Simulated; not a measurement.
At I, configuration [Hg] 6p5 (the NIST ground configuration). All-electron calculation, scalar-relativistic Kohn-Sham, SCAN, spin-polarised, spherical densities, finite nucleus; open shells are filled with parallel spins first (spin-orbit coupling, left out, can overturn this in heavy ions); meta-GGA in the generalised Kohn-Sham scheme; Fermi nuclear charge, rms radius 5.5391 fm. Program: a radial shooting solver on a logarithmic mesh with Libxc functionals.

Radial electron density D(r) = 4 pi r^2 rho(r):

r (bohr),D(r) (e/bohr),spin D(r)
0.002325,44.18,-0.0000903
0.002706,52.50,-0.0000959
0.003176,62.23,-0.0000939
0.003697,72.20,-0.0000783
0.004304,82.56,-0.0000400
0.005011,92.84,0.0000345
0.005833,102.4,0.000165
0.006791,110.6,0.000380
0.007905,116.5,0.000716
0.009203,119.7,0.00122
0.01071,119.7,0.00195
0.01247,116.9,0.00297
0.01452,112.3,0.00432
0.0169,107.9,0.00600
0.01968,106.0,0.00794
0.02291,109.1,0.00994
0.02667,118.1,0.0116
0.03105,132.4,0.0124
0.03614,148.2,0.0117
0.04208,160.0,0.00907
0.04899,162.8,0.00489
0.05703,155.0,0.000506
0.06639,141.0,-0.00168
0.07791,129.3,0.00100
0.0907,129.5,0.00864
0.1056,140.7,0.0179
0.1229,152.6,0.0220
0.1431,151.3,0.0163
0.1666,131.9,0.00430
0.1939,105.4,-0.00136
0.2258,89.86,0.00962
0.2628,92.77,0.0317
0.306,103.6,0.0426
0.3562,104.3,0.0262
0.4147,87.68,0.000387
0.4828,62.72,0.00456
0.562,43.04,0.0524
0.6543,33.46,0.103
0.7617,29.87,0.104
0.8867,26.46,0.0404
1.032,20.86,-0.0246
1.202,14.66,0.00964
1.399,9.951,0.154
1.629,7.043,0.329
1.911,5.234,0.485
2.225,4.024,0.544
2.59,2.930,0.464
3.016,1.919,0.327
3.511,1.104,0.189
4.087,0.5496,0.0862
4.758,0.2312,0.0315
5.539,0.08029,0.00847
6.448,0.02259,0.00150
7.507,0.005025,0.0000978
8.739,0.0008596,-0.0000308

D(r) has 4 maxima, at r = 0.00997, 0.0471, 0.131, 0.334 bohr, and minima at 0.0195, 0.0837, 0.237 bohr, inside which lie 1.86, 10.92, 30.09 electrons.

The run behind this took 0.5 s on one thread (processor not recorded).
